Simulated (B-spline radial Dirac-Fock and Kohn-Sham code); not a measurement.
# How the binding energies of Fr⁸⁵⁺ add up

System: francium as Fr⁸⁵⁺, 1s2; nuclear rms radius 5.6951 fm (A = 223).

These are calculated numbers from a B-spline atomic structure program; the model is relaxed Dirac-Fock hole states (ΔSCF) with Breit and QED corrections and a finite nucleus. Correlation and solid-state effects are left out. Energies are counted from the vacuum level.

All terms are in eV, carry their sign (relaxation lowers the binding energy) and add up to the binding energy; ⟨r⟩ is the mean radius of the orbital in the initial state.

```csv
subshell,−ε (Koopmans),relaxation,Gaunt,retardation,QED,binding energy,⟨r⟩ (bohr)
K,114305.0,-2.33,-272.53,0.00,-215.06,113815.1,0.015
```

For the deepest level, K (1s), the Breit terms make up -0.239 % of the binding energy, QED -0.189 % and orbital relaxation -0.002 %.

Going to the tabulated ground configuration of the next ion removes an electron from K (1s), computed at 113815.1 eV. NIST lists 113821.9 ± 0.5 eV as the ionisation energy of this species (theoretical), +6.83 eV from the computed value.
